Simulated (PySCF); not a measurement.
# Correlation energy of Ac+ (actinium, charge +1)

[Rn] 5f1 7s1, high-spin 3F determinant (an excited configuration). All numbers are calculated (PySCF 2.14, scalar relativity by spin-free X2C-1e, in cc-pVDZ-X2C (9s8p6d4f1g, 100 functions)). Frozen: [Kr] 4d10 4f14; 28 electrons correlated.

```json
{"level": "CCSD", "correlation energy (mhartree)": "-469.63"}
{"level": "(T)", "correlation energy (mhartree)": "-16.68"}
{"level": "CCSD(T)", "correlation energy (mhartree)": "-486.31"}
```

Diagnostics: T1 = 0.0098, D1 = 0.0650, largest double amplitude 0.168.

Spin-orbit coupling, absent here, splits the open shell strongly. A double-excitation amplitude exceeds 0.15, a sign of near-degeneracy.

Cost of the coupled-cluster step: of the order of 3 core-minutes, for 28 correlated electrons.

This basis was not built for core-valence correlation, so the inner-shell part is incomplete.
